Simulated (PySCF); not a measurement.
Isomers of C6H13NSi2, one GFN2-xTB conformer each. Single-point energies are computed at PBE0/pcSseg-1 (PySCF, gas phase, no added dispersion term), electronic only.

| SMILES | GFN2-xTB relative energy (kcal/mol) |
| --- | --- |
| C#CCN(C)[SiH2]/C=C\[SiH3] | 48.8 |
| N#CC[SiH2]C[SiH2]C1CC1 | 37.1 |
| C=CCN[Si@@H]1C=CC[SiH2]1 | 31.3 |
| CC#C[Si@@]1(C[SiH3])CCN1 | 38.0 |
| C=C[SiH2]CN([SiH3])C1=CC1 | 54.4 |
| C=C/C=C/C(=C)N([SiH3])[SiH3] | 0.0 |

Conformers: `[CH:1]#[C:2][CH2:3][N:4]([CH3:5])[SiH2:6]/[CH:7]=[CH:8]\[SiH3:9]` with C2–C3–N4–C5 69°, C3–N4–Si6–C7 -158°, N4–Si6–C7–C8 -172°; `[N:1]#[C:2][CH2:3][SiH2:4][CH2:5][SiH2:6][CH:7]1[CH2:8][CH2:9]1` with C2–C3–Si4–C5 57°, C3–Si4–C5–Si6 64°, Si4–C5–Si6–C7 178°, C5–Si6–C7–C8 -83°; `[CH2:1]=[CH:2][CH2:3][NH:4][Si@@H:5]1[CH:6]=[CH:7][CH2:8][SiH2:9]1` with C1–C2–C3–N4 0°, C2–C3–N4–Si5 85°, C3–N4–Si5–C6 174°; `[CH3:1][C:2]#[C:3][Si@@:4]1([CH2:5][SiH3:6])[CH2:7][CH2:8][NH:9]1` with C3–Si4–C5–Si6 -169°, C3–Si4–C7–C8 108°, Si4–C7–C8–N9 8°, C7–C8–N9–Si4 -9°, C3–Si4–N9–C8 -102°; `[CH2:1]=[CH:2][SiH2:3][CH2:4][N:5]([SiH3:6])[C:7]1=[CH:8][CH2:9]1` with C1–C2–Si3–C4 119°, C2–Si3–C4–N5 172°, Si3–C4–N5–Si6 95°, C4–N5–C7–C8 -5°; `[CH2:1]=[CH:2]/[CH:3]=[CH:4]/[C:5](=[CH2:6])[N:7]([SiH3:8])[SiH3:9]` with C1–C2–C3–C4 -178°, C3–C4–C5–C6 -166°.

Problem. What does PBE0/pcSseg-1 give for the same structures?

Solution. 
| SMILES | PBE0/pcSseg-1 E (Eh) | PBE0/pcSseg-1 (kcal/mol) | GFN2-xTB (kcal/mol) | point group |
| --- | --- | --- | --- | --- |
| N#CC[SiH2]C[SiH2]C1CC1 | -869.52098 | 0.0 | 37.1 | C1 |
| C=CCN[Si@@H]1C=CC[SiH2]1 | -869.51949 | 0.9 | 31.3 | C1 |
| CC#C[Si@@]1(C[SiH3])CCN1 | -869.51358 | 4.6 | 38.0 | C1 |
| C=C/C=C/C(=C)N([SiH3])[SiH3] | -869.50291 | 11.3 | 0.0 | C1 |
| C#CCN(C)[SiH2]/C=C\[SiH3] | -869.43788 | 52.1 | 48.8 | C1 |
| C=C[SiH2]CN([SiH3])C1=CC1 | -869.42963 | 57.3 | 54.4 | C1 |

GFN2-xTB puts C=C/C=C/C(=C)N([SiH3])[SiH3] lowest instead; measured from each level's own lowest isomer, the values differ by up to 37.1 kcal/mol (N#CC[SiH2]C[SiH2]C1CC1: 37.1 against 0.0). As drawn, the lowest has a C≡N group, which the highest lacks; the highest has a C=C bond outside aromatic rings, which the lowest lacks. Neighbours under 2.5 kcal/mol apart (N#CC[SiH2]C[SiH2]C1CC1 and C=CCN[Si@@H]1C=CC[SiH2]1) can change places with a better method, another conformer or zero-point energy.

Problem. Which frontier levels, dipoles and rotational constants go with these structures?

Solution. 
```csv
SMILES,"HOMO (eV, PBE0/pcSseg-1)",LUMO (eV),dipole (D),"A, B, C (MHz)"
N#CC[SiH2]C[SiH2]C1CC1,-8.19,0.39,3.69,"2294, 480.3, 439.9"
C=CCN[Si@@H]1C=CC[SiH2]1,-6.67,-0.16,0.79,"2546, 626.5, 553.5"
CC#C[Si@@]1(C[SiH3])CCN1,-6.49,0.06,2.06,"1609, 641.4, 503.7"
C=C/C=C/C(=C)N([SiH3])[SiH3],-6.26,-1.44,0.39,"1615, 653.6, 602.1"
C#CCN(C)[SiH2]/C=C\[SiH3],-6.66,-0.96,1.06,"2572, 475.0, 433.0"
C=C[SiH2]CN([SiH3])C1=CC1,-5.66,-0.42,1.90,"1894, 610.2, 494.8"
```

Problem. As an exercise, what shares would exp(−E/RT) give at 2000 K from these electronic energies alone (no entropy, no degeneracies)?

Solution. RT = 3.974 kcal/mol: N#CC[SiH2]C[SiH2]C1CC1 46.3 %, C=CCN[Si@@H]1C=CC[SiH2]1 36.6 %, CC#C[Si@@]1(C[SiH3])CCN1 14.4 %, C=C/C=C/C(=C)N([SiH3])[SiH3] 2.7 %, C#CCN(C)[SiH2]/C=C\[SiH3] under 0.1 %, C=C[SiH2]CN([SiH3])C1=CC1 under 0.1 %.

Cost: 6 timed runs behind this (PBE0/pcSseg-1 NMR shielding; inputs of 22 atoms) needed 38 s to 1.7 min of wall time each (median 85 s), on one thread of various Arm Neoverse and Intel Xeon processors (where recorded). Some hosts were shared with other jobs, which can slow a run.
